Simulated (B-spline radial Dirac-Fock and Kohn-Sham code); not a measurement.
**Auger decay of the N3 hole in Ra⁵⁺**

System: the Ra⁵⁺ ion in the configuration [Xe] 4f14 5d10 6s2 6p3.

Level of theory: independent-particle rates on relativistic LDA orbitals of the hole state (multipoles up to L = 3, Coulomb Auger matrix elements, transition energies from Dirac-Fock); an atomic code on a B-spline grid. Kinetic energies are configuration averages from the vacuum level; the two-hole energies are estimated from single-hole states.

| transition | kinetic energy (eV) | width (meV) | share (%) |
| --- | --- | --- | --- |
| N3-N5O3 | 30.91 | 1360 | 18.9 |
| N3-N4O4 | 88.19 | 163 | 2.3 |
| N3-N4O5 | 93.78 | 258 | 3.6 |
| N3-N5O4 | 121.0 | 1130 | 15.7 |
| N3-N5O5 | 127.4 | 1360 | 18.9 |
| N3-N5P1 | 172.5 | 214 | 3.0 |
| N3-N7O1 | 259.8 | 177 | 2.5 |
| N3-N7O2 | – | 148 | 2.1 |
| N3-N6O3 | 351.9 | 494 | 6.9 |
| N3-N7O3 | 360.0 | 602 | 8.4 |

A dash stands for an energy that rests on an unreliable hole state.

Coster-Kronig rates are the weakest part of this model and often come out 1.5 to 2.5 times too large. The listed channels hold 82 % of the non-radiative rate. Summed by principal shells, of 7.19 eV in all: NNO 83.7 %, NNP 9.0 %, NOO 5.1 %, NNN 1.6 %, NOP 0.6 %.

Values without a named source are computed, but for edge energies of neutral atoms, which are taken from tables.
